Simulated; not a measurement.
Polarisabilities and homonuclear dispersion coefficients (atomic units). Code: a radial shooting solver on a logarithmic mesh with Libxc functionals. Model: non-relativistic Kohn-Sham, LDA (Slater exchange, Perdew-Wang correlation), spin-polarised, spherical densities, point nucleus; open shells are filled with parallel spins first (spin-orbit coupling, left out, can overturn this in heavy ions). Response by self-consistent Sternheimer equations with the Hartree and adiabatic LDA kernel. For heavy and open-shell atoms this level of theory can miss by tens of per cent. "Uncoupled" leaves out the induced potential. Quadrupole and octupole values are given only where no p, d or f shell is open. The Sternheimer factor gamma scales a distant field gradient at the nucleus by 1 - gamma.

species      configuration  alpha1 (bohr^3)  alpha1, uncoupled  alpha2 (bohr^5)  alpha3 (bohr^7)     C6     C8  Sternheimer gamma  recommended alpha1
Te       [Kr] 4d10 5s2 5p4            40.81              65.65                -                -  451.9      -                  -            38 +/- 4
Eu            [Xe] 4f7 6s2            206.7              397.5                -                -   3458      -                  -          184 +/- 20
At2+              [Hg] 6p3            17.97              31.66                -                -  150.6      -                  -                   -
Fm           [Rn] 5f12 7s2            216.3              418.0                -                -   3738      -                  -          113 +/- 20
U3+               [Rn] 5f3            9.854              19.09                -                -      -      -                  -                   -
I+       [Kr] 4d10 5s2 5p4            20.85              35.17                -                -  181.3      -                  -                   -
P             [Ne] 3s2 3p3            27.91              41.96                -                -  208.0      -                  -            25 +/- 1
Sn3+         [Kr] 4d10 5s1            9.904              15.15            26.02            152.9  38.92  636.5              -17.8                   -

Recommended values: Schwerdtfeger and Nagle, table of static dipole polarisabilities (2023 update), measured or computed.

Beside tabulated values, note that relativity, absent from the non-relativistic runs, is large for the heavy elements.

Timing: 8 timed runs behind this needed 0.33 to 3.5 s of wall time each (median 1.4 s), on one thread (processor not recorded).
